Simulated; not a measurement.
A set of 12 reactions (ligand exchange), with CCSD(T)/CBS values in kJ/mol:

| reaction | ΔE |
| --- | --- |
| `C[SiH](O)O` + NH₃ → `C[SiH](N)O` + H₂O | 48.0 |
| `N[SiH2][AlH2]` + CH₃OH → `CO[SiH2][AlH2]` + NH₃ | -45.7 |
| `O[SiH2][GeH2][OH]` + `OCO` → `OCO[SiH2]O` + `[OH][GeH3]` | -107.1 |
| `C[CH](S)[SbH2]` + `CC(=N)O` → `C/C(O)=[N]\[SbH2]` + `CCS` | -5.9 |
| `[SiH3]C#CS` + `C[O][Zn][OH]` → `C[O][Zn][O][SiH3]` + `C#CS` | -66.2 |
| `NN[SiH3]` + `COB(O)F` → `COB(F)O[SiH3]` + `NN` | -50.5 |
| `N[B](N)[AlH2]` + `O[SiH3]` → `NB(N)O[SiH3]` + `[AlH3]` | -139.3 |
| `C[SiH2][Te]B(O)O` + `OC(F)F` → `C[SiH2]OC(F)F` + `OB(O)[TeH]` | -12.7 |
| `C=[CH][Al]([F])[SiH3]` + `C[O][Mg][OH]` → `C[O][Mg][O][SiH3]` + `C=[CH][AlH][F]` | -118.1 |
| `C[Si@H](O)N[Si@@H](O)F` + CH₃NH₂ → `CN[SiH](C)O` + `N[SiH](O)F` | 13.4 |
| `C=C([SiH3])[SiH2][SiH3]` + `C=C[SiH2]N` → `C=C[SiH2]N[SiH3]` + `C=C([SiH3])[SiH3]` | -54.7 |
| `NC[SiH](O)O` + `O[SiH2]S` → `O[SiH2]S[SiH](O)O` + CH₃NH₂ | -82.7 |

Gas-phase electronic energies from the program, PBE0-D4/def2-TZVP geometries. CCSD(T)/CBS is the MP2 limit (def2-TZVPP, def2-QZVPP) plus CCSD(T) − MP2 in def2-TZVPP, frozen cores. This one scheme is used for every species. DFT in def2-TZVPP. B3LYP here is the variant with VWN-RPA as its local correlation; programs differ in this. def2 core potentials past Kr. For Ge, Mg, Sb, Te outer-core shells are correlated without core-valence functions, which leaves a few kJ/mol of doubt a bond. Scalar relativity is left out up to krypton. One conformer a species, not always the lowest.

Task: Give the mean, mean absolute and largest difference (level minus CCSD(T)/CBS, kJ/mol) for: PBE-D4, r2SCAN-D4, PBE0-D4, B3LYP-D4, PBE, B3LYP, HF/def2-TZVPP, SCS-MP2/def2-TZVPP, CCSD/def2-TZVPP, MP2/def2-QZVPP, SCS-MP2/def2-QZVPP, HF/CBS(def2), MP2/CBS(def2), CCSD/CBS(def2). (Estimate.)

Result: The calculation gave: 
```
             level   mean  mean absolute  largest
            PBE-D4   10.8           11.9     30.1
         r2SCAN-D4    1.9            4.1      8.9
           PBE0-D4    7.0            7.8     21.0
          B3LYP-D4   -0.1            3.0     -7.1
               PBE   10.9           12.6     28.3
             B3LYP    0.1            4.4    -11.3
     HF/def2-TZVPP  -11.9           14.1    -28.3
SCS-MP2/def2-TZVPP   -3.9            4.8    -11.4
   CCSD/def2-TZVPP   -1.6            3.2     -7.2
    MP2/def2-QZVPP   -1.9            3.6     -8.3
SCS-MP2/def2-QZVPP   -4.2            4.5    -13.1
      HF/CBS(def2)  -13.3           15.4    -29.6
     MP2/CBS(def2)   -1.4            3.8      7.9
    CCSD/CBS(def2)   -1.4            1.9     -4.1
```

The largest T1 diagnostic in the set is 0.017, for `C[O][Zn][OH]` (customary mark 0.02).

CCSD(T)/CBS is a level of theory with its own doubt, and the functionals carry their triple-zeta basis error, so these figures describe this set and don't rank the functionals.

Wall-clock times of runs on species here (3 to 15 atoms): PBE-D4/def2-TZVPP single point (46 runs), 0.25 to 6 s each on 2 to 4 threads, plus one NVIDIA H100 GPU for 5 of the runs; r2SCAN-D4/def2-TZVPP single point (46 runs), 0.45 to 12 s each on 2 to 4 threads, plus one NVIDIA H100 GPU for 5 of the runs; MP2/def2-QZVPP single point (34 runs), 4.3 to 51 s each on 2 to 4 threads, plus one NVIDIA H100 GPU for 4 of the runs; PBE0-D4/def2-TZVP vibrational analysis (35 runs), 0.8 s to 7.9 min each on 2 to 4 threads, plus one NVIDIA H100 GPU for one of the runs. They ran on various AMD EPYC, Arm Neoverse and Intel Xeon processors (where recorded). Some hosts and some GPUs were shared with other jobs. The program was a development build.
